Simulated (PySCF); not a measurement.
Stepwise substitution at one centre (Ga N(CH3)2-I). Isolated molecules, 0 K electronic values unless said otherwise. One relaxed conformer stands for each flexible species; it need not be the lowest. Strings in code marks are SMILES.

Method: PBE-D3(BJ)/def2-TZVP // PBE0-D3(BJ)/def2-SVP in PySCF. Excitations are Tamm–Dancoff values on a coarser integration grid. The basis has no diffuse functions, so Rydberg states are missing or too high.

```
species                                                       S1–T1 gap (TDA) (eV)  S1 oscillator strength  LUMO (eV)  T1 excitation (TDA) (eV)
------------------------------------------------------------  --------------------  ----------------------  ---------  ------------------------
0 of 3 N(CH3)2 replaced by I (`C[N](C)[Ga]([N](C)C)[N](C)C`)                  0.21                   0.000      -0.50                      3.89
2 of 3 N(CH3)2 replaced by I                                                  0.28                   0.001      -2.41                      2.99
3 of 3 N(CH3)2 replaced by I (`[I][Ga]([I])[I]`)                              0.28                   0.000      -3.31                      3.20
```
